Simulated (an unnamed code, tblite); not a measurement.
Forces on trans-NiH2(CNMe)2 (C4H8N2Ni) at its PBE0-D4/def2-SVP geometry. Charge 0, multiplicity 1.

The xTB rows come from tblite. The restricted singlet is unstable towards broken spin symmetry in Hartree–Fock (as tested in another run); at PBE-D4/def2-TZVP this wasn't settled. No other spin state of charge 0 was run. Another isomer (singlet) lies 0.89 eV lower at PBE0-D4/def2-TZVP; other spin states weren't run for this one.

GFN1-xTB (tblite), largest force 1.19 eV/Å:

```xyz
15
positions Å, forces eV/Å
C    -0.626    1.212   -1.138    0.418   -0.816    0.763
C    -1.528    2.971   -2.784   -0.279    0.483   -0.463
C     0.625   -1.214    1.136   -0.420    0.815   -0.762
C     1.528   -2.970    2.785    0.277   -0.480    0.469
N    -1.039    2.011   -1.888    0.123   -0.220    0.213
N     1.037   -2.013    1.887   -0.119    0.222   -0.213
Ni    0.000   -0.001   -0.001    0.000    0.000   -0.001
H    -0.855    0.583    1.093    0.149   -0.102   -0.191
H    -1.661    3.939   -2.277    0.062   -0.229   -0.046
H    -2.502    2.653   -3.185    0.211    0.005    0.123
H    -0.832    3.106   -3.627   -0.096   -0.073    0.209
H     0.854   -0.586   -1.095   -0.149    0.102    0.191
H     2.457   -2.608    3.251   -0.202   -0.014   -0.136
H     1.748   -3.914    2.262   -0.077    0.224    0.048
H     0.794   -3.168    3.580    0.104    0.083   -0.202
```

GFN2-xTB (tblite), largest force 0.32 eV/Å:

```
C -0.028 0.049 -0.049
C -0.022 0.016 -0.020
C 0.025 -0.051 0.049
C 0.020 -0.015 0.022
N 0.119 -0.212 0.207
N -0.114 0.217 -0.206
Ni -0.001 -0.001 0.000
H 0.116 -0.079 -0.150
H 0.081 -0.308 -0.017
H 0.264 -0.029 0.179
H -0.098 -0.129 0.275
H -0.117 0.080 0.149
H -0.254 0.018 -0.194
H -0.100 0.303 0.019
H 0.106 0.142 -0.266
```

PBE-D4/def2-TZVP (unnamed code), largest force 0.77 eV/Å:

```
C 0.267 -0.526 0.490
C -0.091 0.186 -0.174
C -0.269 0.524 -0.488
C 0.091 -0.188 0.173
N -0.182 0.351 -0.326
N 0.184 -0.348 0.327
Ni 0.000 0.000 -0.001
H -0.099 0.068 0.126
H 0.001 -0.014 -0.004
H 0.012 0.002 0.007
H -0.008 -0.005 0.011
H 0.099 -0.067 -0.127
H -0.012 -0.002 -0.008
H -0.002 0.014 0.004
H 0.008 0.005 -0.011
```

Wall time with 15 atoms in the input: PBE-D4/def2-TZVP single point in the unnamed code, 4.6 s on 4 threads, on Arm Neoverse V1. Time covers all that its run computed. The hosts were shared, and the unnamed code was a development build.
